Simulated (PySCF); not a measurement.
# Structure from NMR data

The spectra below were simulated for a compound C7H13NSi.

1H NMR (500 MHz, computed): δ 4.19 (m, 1H), 2.43 (s, 6H), 1.78 (s, 3H), 1.38 (m, 1H), 1.11 (m, 1H), 0.57 (m, 1H).

13C{1H} NMR (computed): δ 86.9 (C), 76.4 (C), 39.3 (CH3), 5.1 (CH3), 4.5 (CH2), 2.0 (CH).

PySCF 2.14 calculation with structure optimised with PBE0-D3(BJ)/def2-SVP and PBE0/pcSseg-1 with gauge-including orbitals; no solvent, non-relativistic, equivalent nuclei averaged, one computed conformer.

Chemical shifts δ = σref − σ; 1H (31.27 ppm), 13C (184.41 ppm) against TMS, all at this level.

Choose the structure that fits.
A. C=C(C)/C=N/[SiH2]C(=C)C
B. CC#C[C@@H]1C[Si@H]1N(C)C
C. C=C([SiH2]/N=C\C)C1CC1

Results:

B. 

- The formula gives 3 degrees of unsaturation (1 ring in the answer).
- 6 carbon signals for 7 carbons: some carbons are equivalent by symmetry or fast rotation.
- Carbon types of the structure: 2 × C, 1 × CH, 1 × CH2, 3 × CH3, leaving 1 H on heteroatoms.
- δC 86.9, 76.4: alkyne carbon; the triple bond shields along its axis, which puts it between sp3 and sp2 carbons.
- δC 39.3: methyl carbon bonded to N; the inductive effect lowers its shielding.
- δC 5.1: propargylic methyl carbon; saturated and bonded to C and H only.
- δC 4.5, 2.0: three-membered-ring carbon; carbons of three-membered rings are unusually shielded.
- δH 2.43: hydrogen on a methyl carbon bonded to N; its carbon carries N, hence the downfield position.

The others: C=C([SiH2]/N=C\C)C1CC1 would give 8 signals for carbon-bound and other non-exchanging H, not 6; C=C(C)/C=N/[SiH2]C(=C)C would give 7 carbon signals, not 6.

Shifts are as computed. Against solution values, carbons near 30 ppm lie about +2 ppm off and those near 130 ppm about +5 ppm. Of 1309 compounds with measured shifts, 239 miss one by over three times the rms of a fit or turn the order of signals round; such compounds aren't used in these exercises. No couplings were computed; multiplicities are counted from neighbouring protons, with m where these are inequivalent, close in shift, in a saturated or five-membered ring or joined by F or P, and br s for small geminal =CH2 splittings.

Cost: 3 timed runs behind this (PBE0/pcSseg-1 NMR shielding; inputs of 22 atoms) took 35 s to 1.8 min of wall time each, on one thread of Arm Neoverse N1 or Arm Neoverse V2. The hosts were shared with other jobs.
